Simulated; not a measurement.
Q: Coulomb parameter of the 6d shell of neutral bohrium in the model configuration [Rn] 5f14 6d6 7s1, as a second difference U = [E(n + 0.5) + E(n - 0.5) - 2 E(n)] / (0.5)^2 with all orbitals relaxed. "Bare": the charge of the atom changes with n. "Screened": the 7s shell takes up the change at fixed total charge, which measures U(6d,6d) + U(7s,7s) - 2 U(6d,7s). Calculated with a radial shooting solver on a logarithmic mesh with Libxc functionals: scalar-relativistic Kohn-Sham, LDA (Slater exchange, Perdew-Wang correlation), spin-unpolarised, spherical densities, point nucleus. Estimate both.

A: U(bare) = 7.339 eV, U(screened by 7s) = 0.258 eV, against the Slater integral F0(6d,6d) = 10.941 eV with frozen orbitals. The step up makes a negative ion, whose loosely bound charge lowers the bare value.

Time and hardware: 5 timed runs behind this needed 0.23 to 0.25 s of wall time each (median 0.23 s), on one thread (processor not recorded).
